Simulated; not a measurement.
The numbers below are computed, except where a source is named.
Initial-state core-level shifts of neutral neptunium when its valence configuration changes from [Rn] 5f4 6d1 7s2. Level of theory: scalar-relativistic Kohn-Sham, PBE, spin-unpolarised, spherical densities, finite nucleus; Fermi nuclear charge, rms radius 5.7436 fm (a radial shooting solver on a logarithmic mesh with Libxc functionals). Shifts are changes of the shell-averaged eigenvalues in eV (positive: less bound); the change of the density at the nucleus, which sets a Mossbauer isomer shift, is in e/bohr^3, on a base of 7.466e+06.

valence                  1s      2p       5s      6s  density at nucleus
5f4.5 6d1 7s1.5      +2.347  +2.462   +2.554  +1.802              -140.6
5f3.5 6d1.5 7s2      -2.153  -2.260   -2.357  -1.439               +62.6
5f3 6d1 7s2 7p1      -7.093  -7.363   -7.519  -5.595              +185.4
5f5 6d1 7s1          +4.256  +4.464   +4.649  +3.303              -257.6
5f4 6d0.5 7s2 7p0.5  -1.218  -1.235   -1.223  -1.271               +24.2
5f4 6d2 7s1          +0.757  +0.798   +0.784  +0.857              -172.5
5f2 6d3 7s2          -9.212  -9.695  -10.039  -5.789              +268.5
5f3 6d2 7s2          -4.415  -4.639   -4.827  -2.888              +128.7
5f4 6d1 7p2          -2.762  -2.734   -2.733  -2.788              -323.2

Timing: 10 timed runs behind this took 0.17 to 0.45 s of wall time each (median 0.19 s), on one thread of Intel Xeon Platinum 8375C. The hosts were shared with other jobs, which can slow a run.
